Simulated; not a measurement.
Results of a calculation; reference values are marked as such.
Cs, configuration [Xe] 6s1. Level of theory: Dirac Kohn-Sham, exchange-only B88, spin-unpolarised, spherical densities, point nucleus (a radial shooting solver on a logarithmic mesh with Libxc functionals).

Normalised radial functions P(r) = r R(r) (large component), r in bohr:

```
   r/bohr * 4d5/2, o 5p3/2 (the largest magnitude, 1.2, reaches the edge; | marks zero, & curves that meet)
 0.004814                             &
 0.007905                             &
  0.01309                             *o
  0.02149                             * o
  0.03529                             |* o
  0.05841                             |   &
  0.09592                             | o      *
   0.1588                         o   |              *
   0.2607                        o    |         *
   0.4282                 *           |    o
   0.7088  *                          |      o
    1.164            *       o        |
    1.927            o            *   |
    3.164                    o        *
    5.195                           o *
      8.6                             &
    14.12                             &
    23.19                             &
```

4d5/2: eigenvalue -72.058 eV, 1 radial node at r = 0.335 bohr, <r> = 0.842 bohr, 90 % of the charge inside 1.27 bohr. 5p3/2: eigenvalue -12.069 eV, 3 radial nodes at r = 0.116, 0.347, 0.901 bohr, <r> = 2.13 bohr, 90 % of the charge inside 3.17 bohr.

Time and hardware: the calculation behind this needed 0.22 s of wall time on one thread of Intel Xeon Platinum 8259CL. The host was shared with other jobs, which can slow a run.
